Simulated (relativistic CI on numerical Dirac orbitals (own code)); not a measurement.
**Sensitivity of the levels of Sg79+ to α and to the nuclear radius**

Computed by Dirac-Coulomb-Breit CI, KLI orbitals optimised for each configuration, derivatives by finite differences, unscaled Slater integrals, QED left out (own radial code, finite nucleus).

Configurations in the expansion (outside the closed core [Ne]): 3s2 3p6 3d9, 3s2 3p5 3d10, 3s 3p6 3d10, 3s2 3p6 3d8 4s, 3s2 3p6 3d8 4p, 3s2 3p6 3d8 4d, 3s2 3p4 3d10 4s, 3s2 3p5 3d9 4s. Levels of other configurations are missing.

With x = (α/α₀)² − 1 an excitation energy changes as ω = ω₀ + qx; K = 2q/ω₀ is the relative enhancement. Terms are leading LS components, so labels can repeat. The field-shift factor is F = δν/δ⟨r²⟩ for the transition from the lowest level.

Lowest level 3s2 3p6 3d9 2D_5/2.

```csv
Level,ω₀ (cm⁻¹),q (cm⁻¹),F (GHz/fm²)
3s2 3p6 3d9 2D_3/2,2969106,3.093e+06,555
3s2 3p5 3d10 2P°_3/2,8078892,3.605e+06,1080
3s2 3p5 3d10 2P°_1/2,24220134,3.015e+07,-31300
3s 3p6 3d10 2S_1/2,27877209,3.117e+07,-180000
3s2 3p6 3d8 4s 4F_9/2,29471346,-1.212e+07,67700
3s2 3p6 3d8 4s 2F_7/2,29516609,-1.21e+07,67500
3s2 3p6 3d8 4s 2D_5/2,29605567,-1.21e+07,67600
3s2 3p6 3d8 4s 2D_3/2,29629853,-1.208e+07,67600
3s2 3p6 3d8 4s 2S_1/2,29895287,-1.204e+07,67500
3s2 3p6 3d8 4p 4D°_7/2,31001360,-1.166e+07,14400
3s2 3p6 3d8 4p 2G°_9/2,31018926,-1.167e+07,14300
3s2 3p6 3d8 4p 2P°_3/2,31133433,-1.165e+07,14400
3s2 3p6 3d8 4p 2F°_5/2,31143082,-1.165e+07,14300
```

At this charge energies of transitions that change n are usually good to better than 1 %, and those within a shell (Δn = 0) to a few per cent.

Task: Which transition from the lowest level has the largest |K|?

Result: 3s2 3p5 3d10 2P°_1/2 at 24220134 cm⁻¹, K = 2.49.
